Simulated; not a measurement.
Species: the polonium ion Po71+. Configuration: [Ne] 3s2 3p1. All-electron calculation, scalar-relativistic Kohn-Sham, LB94 model potential, spin-polarised, spherical densities, finite nucleus; open shells are filled with parallel spins first (spin-orbit coupling, left out, can overturn this in heavy ions); Fermi nuclear charge, rms radius 5.5628 fm. Program: a radial shooting solver on a logarithmic mesh with Libxc functionals.

Unscreened Slater integrals over Kohn-Sham orbitals (hartree). They are taken over the spin-up orbitals.

\begin{tabular}{lr}
integral & value \\ \hline
F0(3p,3p) & 5.8075 \\
F2(3p,3p) & 2.8879 \\
F0(3p,3s) & 5.7729 \\
G1(3p,3s) & 3.7375 \\
F0(3p,2p) & 7.6811 \\
F2(3p,2p) & 2.0135 \\
G0(3p,2p) & 0.81247 \\
G2(3p,2p) & 0.90238 \\
F0(3p,2s) & 7.5002 \\
G1(3p,2s) & 0.64278 \\
F0(3s,3s) & 5.7543 \\
F0(3s,2p) & 7.5094 \\
G1(3s,2p) & 0.80341 \\
F0(3s,2s) & 7.3957 \\
G0(3s,2s) & 0.65202 \\
F0(2p,2p) & 15.521 \\
F2(2p,2p) & 7.3215 \\
F0(2p,2s) & 14.596 \\
G1(2p,2s) & 8.4278 \\
F0(2s,2s) & 14.029 \\
\end{tabular}

Derived for the open shells (J is the average intra-shell exchange parameter used in DFT+U). 3p: J = F2/5 = 0.5776 hartree.

Timing: the calculation behind this took 0.08 s of wall time on one thread (processor not recorded).
